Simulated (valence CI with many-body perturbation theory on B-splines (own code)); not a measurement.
**Sg+: M1 decay**

Level of theory: configuration interaction combined with many-body perturbation theory (CI+MBPT): five valence electrons over a frozen Dirac-Fock core [Rn] 5f14, radial functions for each j: 7 s, 7 p, 8 d, 6 f, 4 g, 1 h, with the one-electron correlation potential Σ1, the two-electron term Σ2, the three-electron term Σ3, Breit, model QED; selected CI, second order for the rest, scaled by the run's own slope (own B-spline code, finite nucleus).

For open d shells near neutrality this method errs by about 400 cm⁻¹ on average, and by 1,000 to 3,000 in the worst levels. Among the levels kept, up to 1300 cm⁻¹ of a level comes from second order outside the variational space, and about a tenth of that is noise between levels of different J, which matters for small intervals.

Lines 1 to 50 of 119 in falling wavelength, among levels below 38514 cm⁻¹, chosen from the decays that carry over 1 % of a level's rate. Wavelengths and rates use the calculated energies, so an error of 400 cm⁻¹ moves a line at 4927 nm by 20 % and its rate by three times that or more. Weak lines are less certain than strong ones. Lines between different terms over intervals too small for the method are left out, as are lines whose strength nearly cancels.

Levels are named by their leading jj configuration (3d3/2^4 stands for four electrons in 3d with j = 3/2), which in mixed levels can hold well under half, so a name can repeat and another be missing. Letters in brackets count levels of one name in rising energy.

| λ vac (nm) | Upper | Lower | Type | A (s⁻¹) | Branch % |
| --- | --- | --- | --- | --- | --- |
| 5421 | (6d3/2^2 6d5/2^2 7s) J=5/2 [a] | (6d3/2^3 6d5/2 7s) J=3/2 [a] | M1 | 2.01e-01 | 3.7 |
| 4927 | (6d3/2^2 6d5/2 7s^2) J=9/2 | (6d3/2^2 6d5/2 7s^2) J=7/2 | M1 | 1.27e-01 | 100.0 |
| 4602 | (6d3/2^2 6d5/2^2 7s) J=9/2 [a] | (6d3/2^3 6d5/2 7s) J=7/2 | M1 | 3.07e-01 | 2.5 |
| 4232 | (6d3/2 6d5/2^2 7s^2) J=7/2 [b] | (6d3/2 6d5/2^2 7s^2) J=5/2 [c] | M1 | 1.32e-01 | 1.1 |
| 3598 | (6d3/2^2 6d5/2^2 7s) J=7/2 [a] | (6d3/2^2 6d5/2^2 7s) J=5/2 [a] | M1 | 7.59e-01 | 33.2 |
| 3334 | (6d3/2^2 6d5/2^2 7s) J=5/2 [b] | (6d3/2^3 6d5/2 7s) J=7/2 | M1 | 3.76e-01 | 1.9 |
| 2839 | (6d3/2 6d5/2^2 7s^2) J=9/2 | (6d3/2 6d5/2^2 7s^2) J=7/2 [a] | M1 | 2.95e-01 | 2.2 |
| 2837 | (6d3/2^2 6d5/2^2 7s) J=11/2 | (6d3/2^2 6d5/2^2 7s) J=9/2 [a] | M1 | 1.30e+00 | 23.1 |
| 2429 | (6d3/2^2 6d5/2 7s^2) J=7/2 | (6d3/2^2 6d5/2 7s^2) J=5/2 | M1 | 1.82e+00 | 99.7 |
| 2405 | (6d3/2^3 6d5/2 7s) J=3/2 [a] | (6d3/2^2 6d5/2 7s^2) J=3/2 | M1 | 3.78e-01 | 3.5 |
| 2310 | (6d3/2 6d5/2^2 7s^2) J=5/2 [a] | (6d3/2^3 6d5/2 7s) J=3/2 [a] | M1 | 9.29e-01 | 24.6 |
| 2285 | (6d3/2 6d5/2^2 7s^2) J=9/2 | (6d3/2^3 6d5/2 7s) J=9/2 | M1 | 2.00e+00 | 14.7 |
| 2212 | (6d3/2 6d5/2^2 7s^2) J=5/2 [b] | (6d3/2^2 6d5/2^2 7s) J=7/2 [a] | M1 | 1.43e-01 | 1.4 |
| 2170 | (6d3/2 6d5/2^2 7s^2) J=7/2 [a] | (6d3/2^2 6d5/2^2 7s) J=5/2 [a] | M1 | 4.55e-01 | 2.0 |
| 2053 | (6d3/2^2 6d5/2^2 7s) J=9/2 [a] | (6d3/2 6d5/2^2 7s^2) J=9/2 | M1 | 2.40e-01 | 1.9 |
| 2028 | (6d3/2^4 7s) J=1/2 [a] | (6d3/2^3 7s^2) J=3/2 | M1 | 1.18e-01 | 99.6 |
| 1925 | (6d3/2^3 6d5/2 7s) J=9/2 | (6d3/2^2 6d5/2 7s^2) J=9/2 | M1 | 1.51e+00 | 67.9 |
| 1911 | (6d3/2 6d5/2^2 7s^2) J=11/2 | (6d3/2 6d5/2^2 7s^2) J=9/2 | M1 | 6.06e-01 | 6.5 |
| 1869 | (6d3/2 6d5/2^2 7s^2) J=9/2 | (6d3/2^2 6d5/2^2 7s) J=7/2 [a] | M1 | 1.09e+00 | 8.0 |
| 1775 | (6d3/2 6d5/2^2 7s^2) J=5/2 [c] | (6d3/2 6d5/2^2 7s^2) J=7/2 [a] | M1 | 1.65e-01 | 1.2 |
| 1741 | (6d3/2^3 6d5/2 7s) J=3/2 [a] | (6d3/2^2 6d5/2 7s^2) J=5/2 | M1 | 2.34e-01 | 2.2 |
| 1694 | (6d3/2^3 6d5/2 7s) J=3/2 [b] | (6d3/2 6d5/2^2 7s^2) J=1/2 | M1 | 5.01e-01 | 1.6 |
| 1679 | (6d3/2 6d5/2^2 7s^2) J=5/2 [a] | (6d3/2^2 6d5/2 7s^2) J=7/2 | M1 | 9.95e-02 | 2.6 |
| 1666 | (6d3/2^2 6d5/2^2 7s) J=5/2 [a] | (6d3/2^2 6d5/2 7s^2) J=3/2 | M1 | 4.02e+00 | 74.0 |
| 1600 | (6d3/2^2 6d5/2^2 7s) J=7/2 [a] | (6d3/2^2 6d5/2 7s^2) J=7/2 | M1 | 8.96e-01 | 39.2 |
| 1532 | (6d3/2^2 6d5/2^2 7s) J=5/2 [b] | (6d3/2 6d5/2^2 7s^2) J=5/2 [b] | M1 | 4.33e-01 | 2.2 |
| 1428 | (6d3/2^2 6d5/2 7s^2) J=5/2 | (6d3/2^3 7s^2) J=3/2 | M1 | 1.07e+01 | 100.0 |
| 1414 | (6d3/2^3 6d5/2 7s) J=7/2 | (6d3/2^3 6d5/2 7s) J=9/2 | M1 | 3.02e-01 | 1.8 |
| 1384 | (6d3/2^3 6d5/2 7s) J=9/2 | (6d3/2^2 6d5/2 7s^2) J=7/2 | M1 | 6.92e-01 | 31.1 |
| 1370 | (6d3/2 6d5/2^2 7s^2) J=5/2 [b] | (6d3/2^2 6d5/2^2 7s) J=5/2 [a] | M1 | 1.91e-01 | 1.8 |
| 1329 | (6d3/2 6d5/2^2 7s^2) J=3/2 [a] | (6d3/2^2 6d5/2 7s^2) J=1/2 | M1 | 2.10e+00 | 6.1 |
| 1290 | (6d3/2 6d5/2^2 7s^2) J=5/2 [c] | (6d3/2 6d5/2^2 7s^2) J=5/2 [a] | M1 | 1.18e+00 | 8.9 |
| 1279 | (6d3/2^3 6d5/2 7s) J=3/2 [a] | (6d3/2^4 7s) J=1/2 [a] | M1 | 4.84e+00 | 44.5 |
| 1278 | (6d3/2^2 6d5/2^2 7s) J=5/2 [b] | (6d3/2 6d5/2^2 7s^2) J=3/2 [a] | M1 | 2.06e-01 | 1.0 |
| 1274 | (6d3/2 6d5/2^2 7s^2) J=3/2 [a] | (6d3/2^3 6d5/2 7s) J=3/2 [a] | M1 | 4.27e+00 | 12.3 |
| 1251 | (6d3/2 6d5/2^2 7s^2) J=7/2 [b] | (6d3/2 6d5/2^2 7s^2) J=7/2 [a] | M1 | 7.01e-01 | 5.9 |
| 1243 | (6d3/2^3 6d5/2 7s) J=7/2 | (6d3/2^2 6d5/2^2 7s) J=7/2 [a] | M1 | 1.11e+00 | 6.8 |
| 1238 | (6d3/2 6d5/2^2 7s^2) J=7/2 [a] | (6d3/2^2 6d5/2 7s^2) J=7/2 | M1 | 2.87e+00 | 12.3 |
| 1228 | (6d3/2^2 6d5/2 7s^2) J=1/2 | (6d3/2^4 7s) J=1/2 [a] | M1 | 2.55e+00 | 53.0 |
| 1180 | (6d3/2 6d5/2^2 7s^2) J=1/2 | (6d3/2^2 6d5/2 7s^2) J=1/2 | M1 | 7.55e+00 | 26.5 |
| 1178 | (6d5/2^3 7s^2) J=9/2 | (6d3/2 6d5/2^2 7s^2) J=9/2 | M1 | 7.63e+00 | 28.1 |
| 1178 | (6d3/2 6d5/2^2 7s^2) J=5/2 [a] | (6d3/2^2 6d5/2 7s^2) J=3/2 | M1 | 1.69e+00 | 44.7 |
| 1164 | (6d3/2^2 6d5/2 7s^2) J=3/2 | (6d3/2^3 7s^2) J=3/2 | M1 | 4.46e+00 | 78.8 |
| 1136 | (6d3/2 6d5/2^2 7s^2) J=1/2 | (6d3/2^3 6d5/2 7s) J=3/2 [a] | M1 | 8.41e-01 | 3.0 |
| 1082 | (6d3/2^2 6d5/2^2 7s) J=9/2 [a] | (6d3/2^3 6d5/2 7s) J=9/2 | M1 | 3.77e+00 | 30.6 |
| 1045 | (6d3/2 6d5/2^2 7s^2) J=9/2 | (6d3/2^2 6d5/2 7s^2) J=9/2 | M1 | 4.61e+00 | 33.8 |
| 1041 | (6d3/2 6d5/2^2 7s^2) J=11/2 | (6d3/2^3 6d5/2 7s) J=9/2 | M1 | 2.44e+00 | 26.2 |
| 1018 | (6d3/2 6d5/2^2 7s^2) J=7/2 [b] | (6d3/2^2 6d5/2^2 7s) J=7/2 [a] | M1 | 3.83e+00 | 32.4 |
| 992.8 | (6d3/2 6d5/2^2 7s^2) J=5/2 [a] | (6d3/2^2 6d5/2 7s^2) J=5/2 | M1 | 9.21e-01 | 24.4 |
| 988.4 | (6d3/2 6d5/2^2 7s^2) J=7/2 [b] | (6d3/2 6d5/2^2 7s^2) J=5/2 [a] | M1 | 4.24e-01 | 3.6 |

Timing: the run behind this needed 15 min (wall time) on one thread of Intel Xeon at 2.3 GHz. The host was shared with other jobs, which can slow a run.
